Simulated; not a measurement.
One change: `[Cu][c]1ccccc1` becomes `C#Cc1ccccc1`.

PBE0-D4/def2-TZVP geometries, multiplicity 1.

Scalar relativity is left out up to krypton.

```json
{"property": "HOMO–LUMO gap (B3LYP/def2-TZVPP) / eV", "`[Cu][c]1ccccc1`": "3.96"}
{"property": "HOMO–LUMO gap (ωB97M-V/def2-TZVPP) / eV", "`[Cu][c]1ccccc1`": "8.19"}
{"property": "HOMO energy (ωB97M-V/def2-TZVPP) / eV", "`[Cu][c]1ccccc1`": "-8.69"}
{"property": "size of the dipole moment (B3LYP/def2-TZVPP) / D", "`[Cu][c]1ccccc1`": "2.23"}
{"property": "HOMO energy (B3LYP/def2-TZVPP) / eV", "`[Cu][c]1ccccc1`": "-6.29"}
{"property": "LUMO energy (PBE/def2-TZVPP) / eV", "`[Cu][c]1ccccc1`": "-2.87"}
```

(1) What does the change do to each property? (Estimate.)

Answers

(1) The program gave:
```
                                        property  `C#Cc1ccccc1`  shift
           HOMO–LUMO gap (B3LYP/def2-TZVPP) / eV           5.47   1.51
         HOMO–LUMO gap (ωB97M-V/def2-TZVPP) / eV           9.83   1.64
           HOMO energy (ωB97M-V/def2-TZVPP) / eV          -8.89  -0.20
size of the dipole moment (B3LYP/def2-TZVPP) / D           0.73  -1.50
             HOMO energy (B3LYP/def2-TZVPP) / eV          -6.67  -0.38
               LUMO energy (PBE/def2-TZVPP) / eV          -1.88   0.99
```

With PBE0 the HOMO falls by 0.49 eV and the LUMO rises by 0.95 eV, so the gap widens by about 1.44 eV. PBE moves the HOMO by -0.64 eV and ωB97M-V by -0.20 eV. The zero-point energy changes by 53.0 kJ/mol with +6 modes. Dipoles are sizes alone; their direction can turn.

B3LYP here is the variant with VWN-RPA as its local correlation; programs differ in this.

Positive LUMOs are unbound, so they and the gaps depend on the basis.

Wall times of runs on species here (12 to 14 atoms): PBE0-D4/def2-TZVPP single point (2 runs), 11 s each; B97M-V/def2-TZVPP single point (2 runs), 11 to 16 s each; wB97M-V/def2-TZVPP single point (2 runs), 16 to 19 s each; PBE0-D4/def2-TZVP relaxation (2 runs), 22 to 50 s each; PBE0-D4/def2-TZVP vibrational analysis (2 runs), 3.1 to 3.6 min each. They ran on one NVIDIA H100 GPU, with 2 threads of AMD EPYC 7R13. The hosts and some GPUs were shared with other jobs. The program was a development build.
